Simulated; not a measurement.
Reactions of CH$_{10}$AlNSi$_{2}$ (`C[SiH]([SiH3])[NH][AlH2]`).

Computed with an electronic-structure code on PBE0-D4/def2-TZVP structures; ΔE is electronic, products minus reactants. CCSD(T)/CBS is the MP2 limit (def2-TZVPP, def2-QZVPP) plus CCSD(T) − MP2 in def2-TZVPP, frozen cores. For Mg outer-core shells are correlated without core-valence functions, which leaves a few kJ/mol of doubt a bond. One conformer a species, not always the lowest.

(1) Order these by ΔE at CCSD(T)/CBS, lowest first. (An estimate is asked.)
A. `C[SiH]([SiH3])[NH][AlH2]` + `C=CBCl` → `C/C=C\BCl` + `[AlH2][NH][SiH2][SiH3]`
B. `C[SiH]([SiH3])[NH][AlH2]` + `BOC` → `CO[SiH](C)[SiH3]` + `B[NH][AlH2]`
C. `C[SiH]([SiH3])[NH][AlH2]` + `[SiH3]C#CS` → `[SiH3]C#CS[SiH3]` + `C[SiH2][NH][AlH2]`
D. `C[SiH]([SiH3])[NH][AlH2]` + `O[SiH2][SiH3]` → `C[SiH]([SiH3])[SiH3]` + `O[SiH2][NH][AlH2]`
E. `C[SiH]([SiH3])[NH][AlH2]` + acetic acid → `CC(=O)O[SiH3]` + `C[SiH2][NH][AlH2]`
F. `C[SiH]([SiH3])[NH][AlH2]` + `[MgH][SH]` → `C[S][MgH]` + `[AlH2][NH][SiH2][SiH3]`

Largest T1 diagnostic: 0.015, for `CC(=O)O`.

## Answers

(1) E (-84.2 kJ/mol), C (-64.6 kJ/mol), D (-33.6 kJ/mol), B (-10.8 kJ/mol), A (+35.8 kJ/mol), F (+78.9 kJ/mol).

Wall times of runs on species here: PBE0-D4/def2-TZVP vibrational analysis (11 runs), 12 s to 3.7 min each. They ran on 2 to 4 threads of various AMD EPYC and Arm Neoverse processors (where recorded). Some shared hosts; development build.
